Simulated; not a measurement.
C10H20CoN2O4, that is trans-[Co(NH3)2(acac)2]+ with one electron more. The state is a doublet with charge 0. Geometry r2SCAN-D4/def2-SVP, that of the charge +1 singlet; atoms count from 1.

Cartesian coordinates in Å:
```
Co -0.0006 -0.0003 -0.0004
N 1.2508 1.0842 1.0232
H 0.8721 1.3520 1.9369
H 1.4736 1.9430 0.5122
H 2.1178 0.5636 1.1828
N -1.2518 -1.0857 -1.0236
H -0.8762 -1.3472 -1.9403
H -2.1223 -0.5691 -1.1769
H -1.4675 -1.9477 -0.5151
O 1.3805 -1.2147 -0.4103
C 1.9855 -1.2886 -1.5367
C 2.9591 -2.4238 -1.6540
C 1.7983 -0.3954 -2.6079
C 1.0080 0.7658 -2.5222
C 0.9761 1.7498 -3.6541
O 0.2868 1.0854 -1.5132
H 3.4663 -2.4411 -2.6265
H 3.7081 -2.3461 -0.8496
H 2.4300 -3.3775 -1.4953
H 2.3682 -0.5630 -3.5226
H 1.6132 1.4434 -4.4928
H 1.3005 2.7370 -3.2878
H -0.0619 1.8731 -4.0029
O -1.3820 1.2136 0.4091
C -1.9848 1.2892 1.5368
C -2.9605 2.4227 1.6529
C -1.7949 0.3981 2.6092
C -1.0078 -0.7651 2.5223
C -0.9738 -1.7473 3.6557
O -0.2884 -1.0862 1.5123
H -3.4457 2.4579 2.6359
H -2.4410 3.3750 1.4602
H -3.7284 2.3230 0.8690
H -2.3629 0.5674 3.5250
H -1.6032 -1.4358 4.4983
H 0.0659 -1.8768 3.9972
H -1.3072 -2.7330 3.2933
```

Single mean-field runs in def2-TZVP are fitted with def2-universal-jkfit.

Estimate the Mulliken populations of the heavy atoms from the PBE0/def2-TZVP orbitals of the program.


```json
{"atom": "Co1", "charge (e)": "0.23", "spin (α − β)": "0.86", "d electrons": "7.62"}
{"atom": "N2", "charge (e)": "-0.50", "spin (α − β)": "0.05", "d electrons": "–"}
{"atom": "N6", "charge (e)": "-0.50", "spin (α − β)": "0.05", "d electrons": "–"}
{"atom": "O10", "charge (e)": "-0.33", "spin (α − β)": "-0.01", "d electrons": "–"}
{"atom": "C11", "charge (e)": "0.31", "spin (α − β)": "-0.01", "d electrons": "–"}
{"atom": "C12", "charge (e)": "-0.39", "spin (α − β)": "0.00", "d electrons": "–"}
{"atom": "C13", "charge (e)": "-0.44", "spin (α − β)": "0.00", "d electrons": "–"}
{"atom": "C14", "charge (e)": "0.30", "spin (α − β)": "-0.01", "d electrons": "–"}
{"atom": "C15", "charge (e)": "-0.39", "spin (α − β)": "0.00", "d electrons": "–"}
{"atom": "O16", "charge (e)": "-0.34", "spin (α − β)": "0.03", "d electrons": "–"}
{"atom": "O24", "charge (e)": "-0.33", "spin (α − β)": "-0.01", "d electrons": "–"}
{"atom": "C25", "charge (e)": "0.31", "spin (α − β)": "-0.01", "d electrons": "–"}
{"atom": "C26", "charge (e)": "-0.39", "spin (α − β)": "0.00", "d electrons": "–"}
{"atom": "C27", "charge (e)": "-0.44", "spin (α − β)": "0.00", "d electrons": "–"}
{"atom": "C28", "charge (e)": "0.30", "spin (α − β)": "-0.01", "d electrons": "–"}
{"atom": "C29", "charge (e)": "-0.39", "spin (α − β)": "0.00", "d electrons": "–"}
{"atom": "O30", "charge (e)": "-0.34", "spin (α − β)": "0.03", "d electrons": "–"}
```
Mulliken values depend strongly on the basis.

Where does the spin sit?

Summed by element: Co 0.86, N 0.11, H 0.01, O 0.04, C -0.02, of 1 unpaired in all. Largest on single atoms: Co1 0.86, N6 0.05, N2 0.05.

And the Mayer bond orders between heavy atoms (over 0.3)?

Co1–N2 0.40 (1.95 Å); Co1–N6 0.40 (1.95 Å); Co1–O10 0.56 (1.88 Å); Co1–O16 0.49 (1.88 Å); Co1–O24 0.56 (1.88 Å); Co1–O30 0.49 (1.88 Å); O10–C11 1.52 (1.28 Å); C11–C12 0.98 (1.50 Å); C11–C13 1.35 (1.41 Å); C13–C14 1.32 (1.41 Å); C14–C15 0.98 (1.50 Å); C14–O16 1.55 (1.28 Å); O24–C25 1.52 (1.28 Å); C25–C26 0.98 (1.50 Å); C25–C27 1.35 (1.41 Å); C27–C28 1.32 (1.41 Å); C28–C29 0.98 (1.50 Å); C28–O30 1.55 (1.28 Å).
